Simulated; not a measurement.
Reactions of C2H7B2F, SMILES `BCB(C)F`.

Calculated with an electronic-structure code (gas phase, PBE0-D4/def2-TZVP geometries, no zero-point term in ΔE). CCSD(T)/CBS adds triple-zeta CCSD(T) − MP2 to the extrapolated MP2 energy (def2 sets, frozen cores). This one scheme is used for every species. For Ge outer-core shells are correlated without core-valence functions, which leaves a few kJ/mol of doubt a bond. Scalar relativity is left out up to krypton. One conformer a species, not always the lowest.

Q: Order these by ΔE at CCSD(T)/CBS, lowest first. (Best estimate.)
A. `BCB(C)F` + HCl → `BCB(C)Cl` + H–F
B. `BCB(C)F` + `O[SiH2][GeH2][F]` → `BO[SiH2][GeH2][F]` + `CB(C)F`
C. `BCB(C)F` + `C#CS` → `BSC#C` + `CB(C)F`
D. `BCB(C)F` → `BC(B)CF`
E. `BCB(C)F` + H₂O → `BCB(C)O` + H–F
F. `BCB(C)F` + `BCCl` → `CB(F)CCl` + `BCB`
G. `BCB(C)F` + `CB[SiH2]S` → `BS[SiH2]BC` + `CB(C)F`
H. `BCB(C)F` + `FCS[SiH3]` → `CB(F)[SiH3]` + `BCSCF`

A: B (-118.9 kJ/mol), G (-78.2 kJ/mol), C (-46.6 kJ/mol), F (+1.6 kJ/mol), E (+9.9 kJ/mol), A (+46.1 kJ/mol), H (+145.5 kJ/mol), D (+287.3 kJ/mol).

Largest T1 diagnostic: 0.014, for `BS[SiH2]BC`.

Wall-clock times of runs on species here (2 to 13 atoms): PBE0-D4/def2-TZVP relaxation (20 runs), 0.65 s to 2.6 min each; PBE0-D4/def2-TZVP vibrational analysis (13 runs), 0.8 s to 2.8 min each. They ran on 2 to 4 threads of various Arm Neoverse and Intel Xeon processors (where recorded). Some hosts were shared with other jobs. The program was a development build.
